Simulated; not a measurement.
Values are calculated unless marked as measured or tabulated.
All-electron atom: Lv in [Rn] 5f12 6d10 7s2 7p6 (a chosen configuration; the ground configuration is not known).

Level of theory: scalar-relativistic Kohn-Sham, PBE, spin-unpolarised, spherical densities, finite nucleus; Fermi nuclear charge, rms radius 6.12 fm (estimated from 0.836 A^(1/3) + 0.57 fm) (a radial shooting solver on a logarithmic mesh with Libxc functionals).

Energy parts (eV):
part                       energy
total                 -1405072.73
kinetic                1924069.33
electron-nucleus      -3799015.82
Hartree                 489711.59
exchange-correlation    -19837.83

Orbitals (lengths in bohr, moments of r in powers of bohr; r(max) is where P^2 peaks):
| orbital | occ. | eigenvalue (eV) | <r^2> | <r> | r(max) |
|---|---|---|---|---|---|
| 1s | 2 | -212027.0 | 0.0001233 | 0.009133 | 0.004747 |
| 2s | 2 | -43994.95 | 0.001784 | 0.03842 | 0.03187 |
| 2p | 6 | -32147.18 | 0.001944 | 0.03966 | 0.03033 |
| 3s | 2 | -11928.34 | 0.01171 | 0.1009 | 0.09304 |
| 3p | 6 | -8784.347 | 0.01456 | 0.1118 | 0.1030 |
| 3d | 10 | -7019.085 | 0.01255 | 0.1037 | 0.08573 |
| 4s | 2 | -3500.195 | 0.05223 | 0.2150 | 0.2066 |
| 4p | 6 | -2484.436 | 0.06795 | 0.2446 | 0.2347 |
| 4d | 10 | -1813.978 | 0.07346 | 0.2529 | 0.2378 |
| 4f | 14 | -1211.210 | 0.06572 | 0.2391 | 0.1997 |
| 5s | 2 | -968.6576 | 0.1981 | 0.4210 | 0.4097 |
| 5p | 6 | -626.0668 | 0.2703 | 0.4910 | 0.4743 |
| 5d | 10 | -376.7923 | 0.3406 | 0.5490 | 0.5194 |
| 5f | 12 | -150.4563 | 0.4530 | 0.6273 | 0.5608 |
| 6s | 2 | -209.9382 | 0.7625 | 0.8282 | 0.7924 |
| 6p | 6 | -108.8889 | 1.163 | 1.021 | 0.9571 |
| 6d | 10 | -36.0345 | 1.964 | 1.318 | 1.168 |
| 7s | 2 | -26.3794 | 3.792 | 1.842 | 1.662 |
| 7p | 6 | -7.0676 | 8.481 | 2.729 | 2.298 |

The highest occupied level is 7p at -7.068 eV. Summed over all electrons, <r^2> = 99.89 bohr^2, which gives a Langevin (diamagnetic) susceptibility term of -79.1 x 10^-6 cm^3/mol.

Time and hardware: the calculation behind this needed 0.25 s of wall time on one thread (processor not recorded).
